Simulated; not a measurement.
Reactions of `FCC#CC(F)F`.

Calculated with an electronic-structure code (gas phase, PBE0-D4/def2-TZVP geometries, no zero-point term in ΔE). CCSD(T)/CBS adds triple-zeta CCSD(T) − MP2 to the extrapolated MP2 energy (def2 sets, frozen cores). This one scheme is used for every species, atoms too. DFT in def2-TZVPP. Open shells (•) are unrestricted, without spin–orbit coupling. Spin–orbit coupling would lower the free atoms: a little for C, F.

```tsv
reaction	MP2/CBS(def2) (kcal/mol)	PBE0-D4 (kcal/mol)	PBE-D4 (kcal/mol)
`FCC#CC(F)F` + H₂ → `FCC#CCF` + H–F	-20.8	-18.2	-16.6
`FCC#CC(F)F` + CH₄ → `CC#CC(F)F` + `CF`	-1.3	-1.0	-0.4
`FCC#CC(F)F` + `CF` → `FCC#CCF` + `FCF`	-2.1	-2.5	-2.3
`FCC#CC(F)F` + CH₃NH₂ → `CNC#CCF` + `FCF`	1.5	-1.3	-1.5
`FCC#CC(F)F` → 4 C• + 3 F• + 3 H•	1060.5	1033.4	1069.4
`FCC#CC(F)F` → `CC#CC(F)(F)F`	-18.2	-18.4	-17.7
`FCC#CC(F)F` → `FC1=CCC1(F)F`	-13.0	-19.4	-17.8
`FCC#CC(F)F` → `FC1=C(F)C(F)C1`	-4.9	-12.6	-11.7
`FCC#CC(F)F` + H₂ → `CC#CC(F)F` + H–F	-32.6	-29.8	-27.9
```

(1) Give the CCSD(T)/CBS values in the same order. (An estimate is asked.)

Largest T1 diagnostic: 0.012, for `FC1=C(F)C(F)C1`.

Answers

(1) Computed: -19.7, -1.1, -2.0, 2.0, 1020.0, -17.4, -14.3, -6.1, -31.0 kcal/mol.

Wall times of runs on species here (2 to 12 atoms): PBE-D4/def2-TZVPP single point (13 runs), 0.1 to 2.6 s each; CCSD(T)/def2-TZVPP single point (13 runs), 0.1 s to 6 min each. They ran on 2 to 4 threads of various AMD EPYC and Arm Neoverse processors (where recorded). Some hosts were shared, so the times are rough. The program was a development build.
